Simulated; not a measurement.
One group Y is varied and pulled off as a radical: drum (HSn)5(YSn)O6(HCO2)6. All species are isolated molecules in the gas phase. Each species was relaxed from one start; no search for lower structures was made at this level. In the def2 sets, heavy atoms carry core potentials. Strings in code marks are SMILES.

Level of theory: PBE0-D3(BJ)/def2-SVP // PBE-D3(BJ)/def2-SVP. All candidates: neutral, multiplicity 1.

| Property | Value |
|---|---|
| HOMO | -7.67 eV |
| LUMO | -1.70 eV |
| HOMO–LUMO gap | 5.96 eV |

Which member has these values?
A) drum (HSn)5(cyclopentylSn)O6(HCO2)6
B) drum (HSn)5(phenylSn)O6(HCO2)6
C) drum (HSn)5(2,2,2-trifluoroethylSn)O6(HCO2)6
D) drum (HSn)5(methylSn)O6(HCO2)6

A, drum (HSn)5(cyclopentylSn)O6(HCO2)6. The others give drum (HSn)5(methylSn)O6(HCO2)6: -8.08 eV, -1.72 eV, 6.36 eV; drum (HSn)5(2,2,2-trifluoroethylSn)O6(HCO2)6: -8.28 eV, -1.86 eV, 6.42 eV; drum (HSn)5(phenylSn)O6(HCO2)6: -7.47 eV, -1.72 eV, 5.74 eV
